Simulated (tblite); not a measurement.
Input of a run (GFN2-xTB geometry optimisation, gas phase (tblite 0.8.0)), started from a force field or distance geometry:
```
{"job": {"kind": "relax", "xc": "GFN2-xTB", "basis": "xTB"}, "charge": 0, "multiplicity": 1}
C      1.710100    -3.456200    -0.210400
C      1.379800    -2.021300    -0.257800
C      1.131000    -0.857200    -0.270000
C      0.796100     0.586900    -0.313700
N     -0.513800     0.793300     0.292200
Si    -1.242600     2.296200     0.428900
N     -2.619800     1.848800     1.266000
F     -0.364700     3.221000     1.400900
H      2.669900    -3.628200     0.281200
H      0.932200    -4.008000     0.347400
H      1.753100    -3.868900    -1.222600
H      0.815300     0.925700    -1.343300
H      1.561300     1.134000     0.257300
H     -1.177700     0.183400    -0.176200
H     -1.553100     2.917800    -0.866600
H     -2.992300     2.681700     1.726900
H     -2.292000     1.262900     2.036500
```

Output (eV, eV/Å):
```
step      E/eV     max force
  0    -693.34840    2.343
  1    -693.39188    4.500
  2    -693.48142    1.680
  3    -693.53442    0.550
  4    -693.57583    0.596
  5    -693.66733    1.102
  6    -693.71000    0.927
  7    -693.75739    0.424
  8    -693.77684    0.295
  9    -693.78785    0.275
 10    -693.79654    0.228
 11    -693.80617    0.241
 12    -693.81422    0.239
 13    -693.81915    0.170
 14    -693.82258    0.139
 15    -693.82640    0.160
 16    -693.83015    0.200
 17    -693.83300    0.139
 18    -693.83495    0.091
 19    -693.83657    0.106
 20    -693.83823    0.121
 21    -693.83939    0.100
 22    -693.83987    0.045
 23    -693.84012    0.040
 24    -693.84037    0.051
 25    -693.84064    0.054
 26    -693.84092    0.056
 27    -693.84119    0.062
 28    -693.84155    0.060
 29    -693.84205    0.073
 30    -693.84265    0.078
 31    -693.84325    0.069
 32    -693.84385    0.067
 33    -693.84448    0.060
 34    -693.84501    0.059
 35    -693.84538    0.051
 36    -693.84564    0.044
 37    -693.84587    0.042
 38    -693.84608    0.040
 39    -693.84623    0.036
 40    -693.84636    0.034
 41    -693.84654    0.036
 42    -693.84681    0.062
 43    -693.84718    0.074
 44    -693.84756    0.060
 45    -693.84792    0.058
 46    -693.84832    0.059
 47    -693.84885    0.071
 48    -693.84946    0.074
 49    -693.85000    0.055
 50    -693.85045    0.054
 51    -693.85092    0.064
 52    -693.85148    0.077
 53    -693.85200    0.075
 54    -693.85234    0.044
 55    -693.85252    0.033
 56    -693.85264    0.029
 57    -693.85277    0.026
 58    -693.85291    0.027
 59    -693.85304    0.034
 60    -693.85316    0.037
 61    -693.85328    0.032
 62    -693.85345    0.029
 63    -693.85370    0.028
 64    -693.85385    0.024
 65    -693.85395    0.022
 66    -693.85400    0.020
 67    -693.85406    0.020
 68    -693.85416    0.022
 69    -693.85427    0.026
 70    -693.85437    0.022
 71    -693.85445    0.025
 72    -693.85452    0.027
 73    -693.85465    0.029
 74    -693.85487    0.039
 75    -693.85516    0.043
 76    -693.85544    0.043
 77    -693.85564    0.039
 78    -693.85579    0.030
 79    -693.85594    0.033
 80    -693.85612    0.034
 81    -693.85630    0.031
 82    -693.85649    0.042
 83    -693.85673    0.049
 84    -693.85711    0.049
 85    -693.85746    0.039
 86    -693.85771    0.063
 87    -693.85782    0.026
 88    -693.85789    0.022
 89    -693.85794    0.017
 90    -693.85800    0.017
 91    -693.85807    0.017
 92    -693.85813    0.014
 93    -693.85817    0.013
 94    -693.85820    0.013
 95    -693.85824    0.012
 96    -693.85827    0.012
 97    -693.85830    0.012
 98    -693.85832    0.012
 99    -693.85835    0.016
100    -693.85838    0.017
101    -693.85843    0.023
102    -693.85846    0.011
103    -693.85848    0.016
104    -693.85850    0.018
105    -693.85851    0.033
106    -693.85853    0.008
```

Q: Summarise the run.

A: The energy falls by 11.8 kcal/mol over 106 L-BFGS steps, the largest force on an atom goes from 2.34 to 0.008 eV/Å, and the atoms move by 0.302 Å rms after alignment. The bond that changes most is Si6–N7 (fluorine-bound silicon to silicon-bound nitrogen), which lengthens by 0.040 Å. Bonds longer at the end by more than 0.005 Å: 5 of 16; shorter: 9. Among the angles that change most is Si6–N7–H17, from 105.5° to 119.2°. Among the dihedrals that turn most is H15–Si6–N7–H16, from -81° to -50°. The energy never rose by more than 1e-5 eV on the way. The first step brought 9 % of the lowering.

Q: What are the final bond lengths?

A: C1–C2 1.447 Å, C2≡C3 1.199 Å, C3–C4 1.453 Å, C4–N5 1.451 Å, N5–Si6 1.708 Å, Si6–N7 1.713 Å, Si6–F8 1.621 Å, C1–H9 1.090 Å, C1–H10 1.090 Å, C1–H11 1.090 Å, C4–H12 1.102 Å, C4–H13 1.093 Å, N5–H14 1.008 Å, Si6–H15 1.456 Å, N7–H16 1.005 Å, N7–H17 1.007 Å. Numbering counts from 1 in the input's order; the species is `CC#CCN[Si@@H](N)F`.

Time: 1.2 s of wall time. Hardware: an Arm Neoverse N1 with one thread, on a shared host.

Its GFN2-xTB frequencies are all real (lowest 34 cm⁻¹). The numbers are those of one conformer.

These are computed values.
